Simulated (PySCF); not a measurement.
The vertical singlet excitations below were computed for one of the candidates. Level of theory: PySCF, TDDFT CAM-B3LYP/def2-SVPD, vertical, gas phase, core orbitals frozen in the response. Geometries: GFN2-xTB, one conformer each.

```
state  E (eV)  λ (nm)       f
   S1    4.25   291.8  0.0083
   S2    4.48   276.9   0.137
   S3    4.59   269.9   0.012
   S4    6.18   200.6   0.835
   S5    6.65   186.4   0.028
   S6    6.71   184.8  0.0030
   S7    6.94   178.7  0.0019
   S8    7.09   174.8   0.066
```

Triplets computed (Tamm–Dancoff): 2.95, 3.93, 4.05 eV.

Orbital energies (eV): HOMO-3 -11.49, HOMO-2 -10.44, HOMO-1 -8.83, HOMO -8.20, LUMO -0.79, LUMO+1 0.23, LUMO+2 1.31.

Question: Which candidate is it?
A. `N#C[SiH2]C[C@@H](F)[SiH2]N`
B. `C#CC#C/C=C\CF`
C. `[H]/N=C\C=C/N([SiH3])[SiH2]F`
D. `C=C(F)CN1[SiH2]N[SiH2]1`
E. `FC(F)(F)C1=CSC[SiH2]1`

Answer: B. Its S1, at 4.25 eV, is the lowest among the candidates; the nearest of the others has S1 at 4.78 eV. S1 is HOMO-1→LUMO (80%). Löwdin shares by element: HOMO carbon 67% or more (atoms not listed hold the other 33%); LUMO carbon 64% or more (atoms not listed hold the other 36%). At the same level the other candidates give, for their lowest levels:
- `N#C[SiH2]C[C@@H](F)[SiH2]N`: 6.51 eV (f 0.020); 7.18 eV (f 0.002); 7.31 eV (f 0.013); 7.44 eV (f 0.073); 7.49 eV (f 0.008); T1 6.01 eV; HOMO -9.23, LUMO 0.53 eV
- `[H]/N=C\C=C/N([SiH3])[SiH2]F`: 4.78 eV (f 0.024); 5.19 eV (f 0.455); 5.50 eV (f 0.004); 5.84 eV (f 0.004); 6.54 eV (f 0.021); T1 3.19 eV; HOMO -7.86, LUMO -0.01 eV
- `FC(F)(F)C1=CSC[SiH2]1`: 5.06 eV (f 0.186); 5.20 eV (f 0.001); 5.95 eV (f 0.014); 6.66 eV (f 0.003); 6.74 eV (f 0.001); T1 3.47 eV; HOMO -8.06, LUMO 0.02 eV
- `C=C(F)CN1[SiH2]N[SiH2]1`: 5.15 eV (f 0.009); 5.62 eV (f 0.003); 6.29 eV (f 0.036); 6.53 eV (f 0.021); 6.75 eV (f 0.022); T1 4.46 eV; HOMO -8.09, LUMO 0.34 eV

Conformer computed: `[CH:1]#[C:2][C:3]#[C:4]/[CH:5]=[CH:6]\[CH2:7][F:8]`: C5–C6–C7–F8 152°.

Timing: 5 timed runs behind this (TDDFT CAM-B3LYP/def2-SVPD; inputs of 13 to 17 atoms) took 70 s to 3.6 min of wall time each (median 2.3 min), on one thread of various AMD EPYC, Arm Neoverse and Intel Xeon processors (where recorded). Some hosts were shared with other jobs.
